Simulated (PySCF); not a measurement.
Lowest empty level (eV) of eight silicon and germanium compounds: PBE beside ωB97X, computed with PySCF for isolated molecules in the bases named; differences from unrounded values. The eight are the first of their class met in an unordered collection, after screening for sound electronic states; none was chosen by its value. Each molecule has one DFT geometry for both levels.

| molecule | basis | ωB97X |
|---|---|---|
| C3H7ClOSi, SMILES [Si@H](C)(O)C(=C)Cl | def2-TZVP | 1.48 |
| C4H5NSi, SMILES C#C[SiH](N)C#C | def2-TZVP | 1.46 |
| CH11NOSi3, SMILES O[Si@@H]([SiH3])CN[SiH3] | def2-TZVP | 1.52 |
| FH₆NOSi₂, SMILES F[Si@H](N[SiH3])O | def2-TZVP | 2.10 |
| C3H7ClSi, SMILES C[SiH2]/C=C/Cl | def2-TZVP | 1.42 |
| C₂H₅FN₂Si, SMILES N[Si@@H]1C=N[C@@H]1F | def2-TZVP | 1.16 |
| C4H7NSi, SMILES C/C(C#N)=C/[SiH3] | def2-TZVP | 0.24 |
| (2R)-1-silyloxypropan-2-ol (C₃H₁₀O₂Si), SMILES O([SiH3])C[C@@H](C)O | def2-TZVP | 2.02 |

Task: Estimate the PBE values and say how PBE differs from ωB97X over the set. (Estimate from the structure and the level; the computed values follow.)

Result: 
```csv
molecule,PBE,difference
"C3H7ClOSi, SMILES [Si@H](C)(O)C(=C)Cl",-1.62,-3.11
"C4H5NSi, SMILES C#C[SiH](N)C#C",-1.55,-3.01
"CH11NOSi3, SMILES O[Si@@H]([SiH3])CN[SiH3]",-1.35,-2.87
"FH₆NOSi₂, SMILES F[Si@H](N[SiH3])O",-0.74,-2.83
"C3H7ClSi, SMILES C[SiH2]/C=C/Cl",-1.67,-3.10
"C₂H₅FN₂Si, SMILES N[Si@@H]1C=N[C@@H]1F",-2.22,-3.38
"C4H7NSi, SMILES C/C(C#N)=C/[SiH3]",-2.78,-3.02
"(2R)-1-silyloxypropan-2-ol (C₃H₁₀O₂Si), SMILES O([SiH3])C[C@@H](C)O",-0.86,-2.88
```
PBE lies below ωB97X in 8 and above it in 0 of the eight; the mean signed difference is -3.03 and the largest -3.38 eV.
